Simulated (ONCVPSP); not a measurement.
**Logarithmic derivatives: holmium (Ho), ONCV**

* Element: holmium
* Generator: ONCVPSP 4.0.1
* Type: optimised norm-conserving Vanderbilt (ONCV)
* Functional: PBEsol
* Relativity: scalar-relativistic
* Frozen core: [Kr] 4d10
* Valence charge: 21
* Reference configuration: 4f11 5s2 5p6 6s0.5 (charge +1.5)
* Partial waves: 5s+6s: rc 2.35 bohr, ncon 4, nbas 7, qcut 4.6 1/bohr, 2 projectors; 5p: rc 1.80 bohr, ncon 4, nbas 7, qcut 8.8 1/bohr, 2 projectors, debl 3.7 Ha; d scattering state at 0.32 Ha: rc 2.45 bohr, ncon 5, nbas 10, qcut 4.4 1/bohr, 2 projectors, debl 3.5 Ha; 4f: rc 1.05 bohr, ncon 5, nbas 10, qcut 14.6 1/bohr, local
* Local potential: the f channel
* Core correction: Teter function, fcfact 3.5, rcfact 1.4

In the d channel the program set the typed energies aside and used 0.050, 3.550 Ha.

The phase is arctan(r·R′/R) of the radial function R(r), unwrapped; energies in Ha, scanned from -4 to 5 Ha. A pole is an energy at which the radial function vanishes at the test radius. The pseudo phase is shifted by a multiple of π to meet the all-electron one at the reference energy, and phase errors are pseudo minus all-electron; the curves can meet again beyond the range given. Levels narrower than the energy grid can be missing from the lists of poles.

**Question.** For each channel, where are the poles, and over which energies does the pseudopotential scatter like the atom?

**Answer.**

| channel | radius (bohr) | reference energy (Ha) | poles, all-electron | poles, pseudo | unbroken range about the reference energy with phases within 0.05 rad | phase error 1 Ha above the reference energy (rad) |
| --- | --- | --- | --- | --- | --- | --- |
| s | 2.39 | -0.43 | -2.13, 2.25 | -2.13, 1.88, 3.37 | below 2.0 | -0.005 |
| p | 1.82 | -1.33 | -0.22 | -0.22 | the whole range | -0.000 |
| d | 2.49 | 0.05 | 0.30, 4.26 | 0.30, 4.26 | the whole range | +0.001 |
| f | 1.06 | -0.49 | 0.89 | 1.08 | -1.3 to 1.6 | +0.017 |

Note: ghosts flagged at negative energy: s at -554.6 eV, p at -225.9 eV; GHOST(+) flagged for s at 67.8 eV, d at 206.2 eV. A true bound ghost makes a file unfit for plane-wave use.

Phases in the d channel:

```
E (Ha)  all-electron  pseudo
 -3.98         1.392   1.392
 -3.74         1.384   1.384
 -3.50         1.375   1.375
 -3.26         1.365   1.365
 -3.02         1.353   1.353
 -2.78         1.339   1.339
 -2.54         1.322   1.322
 -2.30         1.301   1.301
 -2.06         1.274   1.274
 -1.82         1.238   1.238
 -1.58         1.186   1.186
 -1.34         1.106   1.106
 -1.10         0.962   0.962
 -0.86         0.640   0.641
 -0.62        -0.161  -0.160
 -0.38        -0.986  -0.985
 -0.14        -1.325  -1.325
  0.10        -1.485  -1.485
  0.34        -1.586  -1.586
  0.58        -1.667  -1.667
  0.82        -1.749  -1.749
  1.06        -1.853  -1.853
  1.30        -2.021  -2.020
  1.54        -2.381  -2.378
  1.78        -3.220  -3.214
  2.02        -3.980  -3.978
  2.26        -4.289  -4.288
  2.50        -4.433  -4.432
  2.74        -4.514  -4.514
  2.98        -4.569  -4.569
  3.22        -4.608  -4.608
  3.46        -4.638  -4.638
  3.70        -4.664  -4.664
  3.94        -4.686  -4.686
  4.18        -4.706  -4.706
  4.42        -4.725  -4.725
  4.66        -4.745  -4.744
  4.90        -4.764  -4.764
```

Run time: the ONCVPSP run behind this took 7.1 s (wall time) on one thread (processor not recorded).
